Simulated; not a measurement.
All-electron atom: Bk V in [Rn] 5f6.75 6d0.25 (fractional occupations, a model configuration). All-electron calculation, Dirac Kohn-Sham, HCTH/407, spin-unpolarised, spherical densities, finite nucleus; open shells fill j = l - 1/2 first; Fermi nuclear charge, rms radius 5.82 fm (estimated from 0.836 A^(1/3) + 0.57 fm). Program: a radial shooting solver on a logarithmic mesh with Libxc functionals.

Normalised radial functions P(r) = r R(r) (large component), r in bohr:

```
   r/bohr * 6p1/2, o 6d3/2 (the largest magnitude, 1, reaches the edge; | marks zero, & curves that meet)
 0.002419                             o*
 0.002816                             o*
 0.003305                             o*
 0.003848                             o*
 0.004479                             o *
 0.005256                             o *
 0.006119                             o *
 0.007124                             o  *
 0.008293                             o  *
 0.009732                             o   *
  0.01133                             o   *
  0.01319                             o   *
  0.01548                             o    *
  0.01802                             |o   *
  0.02098                             |o   *
  0.02462                             |o   *
  0.02866                             | o  *
  0.03336                             | o *
  0.03884                             |  &
  0.04558                             |* o
  0.05306                           * |   o
  0.06177                         *   |    o
  0.07249                       *     |    o
  0.08439                      *      |    o
  0.09824                      *      |   o
   0.1153                        *    |  o
   0.1342                           * |o
   0.1562                           o |  *
   0.1819                         o   |      *
   0.2135                       o     |         *
   0.2485                      o      |        *
   0.2893                       o     |    *
   0.3395                           & |
   0.3952                    *        | o
   0.4601               *             |     o
   0.5399               *             |         o
   0.6286                    *        |         o
   0.7317                             *       o
   0.8519                             |  o       *
   0.9997                          o  |                    *
    1.164                   o         |                         *
    1.355             o               |                          *
     1.59         o                   |                       *
    1.851        o                    |                 *
    2.155         o                   |           *
    2.529            o                |      *
    2.944                o            |  *
    3.427                    o        |*
     3.99                        o    |*
    4.682                           o *
     5.45                            o*
    6.345                             &
    7.446                             &
    8.668                             &
```

6p1/2: eigenvalue -76.131 eV, 4 radial nodes at r = 0.0477, 0.142, 0.328, 0.730 bohr, <r> = 1.42 bohr, 90 % of the charge inside 2.02 bohr. 6d3/2: eigenvalue -35.828 eV, 3 radial nodes at r = 0.141, 0.372, 0.925 bohr, <r> = 2.12 bohr, 90 % of the charge inside 3.09 bohr.

The calculation behind this needed 0.18 s (wall time) on one thread (processor not recorded).
